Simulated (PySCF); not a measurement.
**Identify the compound**

Molecular formula: C₇H₁₂F₂. Simulated spectra:

$^{1}$H NMR (500 MHz, computed): δ 1.12 (s, 12H).

$^{13}$C{$^{1}$H} NMR (computed): δ 117.6 (C), 25.2 (C, 2C), 17.4 (CH3, 4C).

Calculated, not measured (PySCF): σ from GIAO-B97-2/pcSseg-1, PBE0-D3(BJ)/def2-SVP structure. One averaged value for each set of equivalent atoms, isolated molecule, one conformer, non-relativistic.

δ = σ(ref) − σ, references computed at the same level: TMS for $^{1}$H (31.38 ppm) and $^{13}$C (183.69 ppm).

Q: Deduce the structure.

A: 
Rings plus π bonds: 1 (1 ring in the answer). 3 carbon signals for 7 carbons: some carbons are equivalent by symmetry or fast rotation. Carbon types of the structure: 3 × C, 4 × CH3, which accounts for all hydrogens. δC 117.6, 25.2: three-membered-ring carbon. δC 17.4: methyl carbon; saturated and bonded to C and H only. δH 1.12: hydrogen on a methyl carbon; far from electronegative atoms and π systems.

Structure: 1,1-difluorotetramethylcyclopropane (SMILES CC1(C)C(C)(C)C1(F)F).

This is the structure that produced the data.

Splittings by $^{19}$F in the carbon and heteronuclear signals aren't shown, as no couplings were computed. Shifts are as computed. Against solution values, carbons near 30 ppm lie about +1 ppm off and those near 130 ppm about +2 ppm. Of 1211 compounds with measured shifts, 218 miss one by over three times the rms of a fit or turn the order of signals round; such compounds aren't used in these exercises.

Timing: the B97-2/pcSseg-1 NMR shielding run behind this (21 atoms in its input) took 44 s (wall time) on one thread (processor not recorded).
